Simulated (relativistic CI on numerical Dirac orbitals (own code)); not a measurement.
**Ac⁵⁴⁺: sensitivity of the levels to the model**

Base calculation: Dirac-Coulomb-Breit CI, separate exchange-only KLI orbitals for each configuration, QED by a radiative potential, unscaled Slater integrals.

Configuration list (outside the closed core [Ar] 3d10): 4s²4p⁵, 4s4p⁶, 4s²4p⁴4d, 4s²4p⁴4f, 4s4p⁵4d, 4s4p⁵4f, 4s²4p³4d4f, 4p⁶4d, 4s4p⁴4d², 4p⁶4f, 4s4p⁴4f², 4p⁵4d4f, 4s²4p⁴5s, 4s²4p³4f5s, 4s²4p⁴5p, 4p⁶5s, 4s4p⁴4d5s, 4s²4p⁴5d, 4s4p⁵5s, 4s²4p⁴5f, 4s4p⁵5p, 4s²4p⁴5g, 4p⁵4f5s, 4s4p⁵5d, 4s4p⁵5f, 4s²4p⁴6s, 4s4p⁵5g, 4s²4p³4d², 4s²4p²4d³, 4s²4p²4d²4f, 4s4p³4d³, 4s4p³4d²4f, 4s²4p²4d²5s, 4p⁵4d², 4p⁴4d³, 4p⁴4d²4f, 4p⁴4d²5s, 4p⁵4d5s, 4p⁴4d4f5s, 4p⁴4d5s², 4s²4p³5s², 4s²4p²4d5s², 4s²4p²4f5s², 4s4p³4d5s², 4s4p³4f5s². Double excitations out of closed p, d and f shells are left out; levels of such configurations are missing from the list, as are those of other unlisted configurations, and high levels can miss mixing partners. These lack a partner that the ground configuration has and come out too high: 4s²4p⁴5p, 4s²4p⁴5d, 4s4p⁵5s, 4s²4p⁴5f, 4s4p⁵5p.

Variants: (1) configuration mixing switched off. Shifts of the energy above 4s²4p⁵ ²P°3/2, in eV, for the lowest level and the first level of each name with at least 55 % of one term (blank where a level changes its place among those of its configuration and J or its character, or is not in the variant):

```
         Level     Base     Δ(1)
 4s²4p⁵ ²P°3/2    0.000    0.000
4s²4p⁴4d ²D3/2  221.565   +0.341
 4s²4p⁵ ²P°1/2  252.729   +1.187
4s²4p⁴4d ⁴F9/2  258.529   -0.283
4s²4p⁴4d ²P1/2  263.171   +2.883
   4s4p⁶ ²S1/2  403.270  +10.730
4s²4p⁴4d ⁴D1/2  449.566   +0.596
4s²4p⁴4d ²G7/2  462.326   +1.097
4s²4p⁴4d ²G9/2  513.995   +0.975
```

At this charge energies of transitions that change n are usually good to better than 1 %, and those within a shell (Δn = 0) to a few per cent.

Ionisation energy from the two ground configurations alone: base 3333.14 eV. The NIST ASD value (theoretical) is 3334 eV.

LS names give the leading component of a level, which can be under half, so a name can repeat, a term be missing and a line seem to break the LS rules.

Timing: of two timed runs behind this, the shorter needed 12 s of wall time and the longer 13 s, on one thread of Intel Xeon 6975P-C (Granite Rapids). The hosts were shared, so the times are rough.
